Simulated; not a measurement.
Species: Hf XV. Configuration: [Kr] 4d10 4f11 5s1.

All-electron calculation, non-relativistic Kohn-Sham, Tao-Mo meta-GGA, spin-unpolarised, spherical densities, point nucleus; meta-GGA in the generalised Kohn-Sham scheme; relativity is left out, which matters for an element this heavy. Program: a radial shooting solver on a logarithmic mesh with Libxc functionals.

Energy parts (eV):
| part | energy |
|---|---|
| total | -387977.51 |
| kinetic | 387889.39 |
| electron-nucleus | -906715.44 |
| Hartree | 138494.38 |
| exchange-correlation | -7645.84 |

Orbitals (lengths in bohr, moments of r in powers of bohr; <r^-3> diverges for s and p1/2; r(90%) holds 90 % of the orbital's charge):
orbital  occ.  eigenvalue (eV)  r(90%)   <1/r>  <r^-3>
1s          2        -60534.94  0.0374   71.48       -
2s          2        -10129.88   0.136   16.73       -
2p          6        -9703.916   0.122   16.76   13000
3s          2        -2516.320   0.330   6.419       -
3p          6        -2321.406   0.323   6.364    2758
3d         10        -1961.031   0.295   6.281   484.0
4s          2        -720.7656   0.718   2.782       -
4p          6        -639.8197   0.737   2.693   634.8
4d         10        -493.4197   0.779   2.511   97.52
4f         11        -302.6310   0.888   2.171   19.86
5s          1        -293.1530    1.46   1.281       -
5p          0        -264.2184    1.54   1.214   151.4
5d          0        -214.5489    1.71   1.087   21.59
5f          0        -156.6034    2.07  0.9156   4.436
6s          0        -161.6909    2.50  0.7499       -

The highest occupied level is 5s at -293.15 eV. The density falls to 0.001 e/bohr^3 at r = 1.97 bohr.

Run time: the run behind this took 0.12 s of wall time on one thread (processor not recorded).
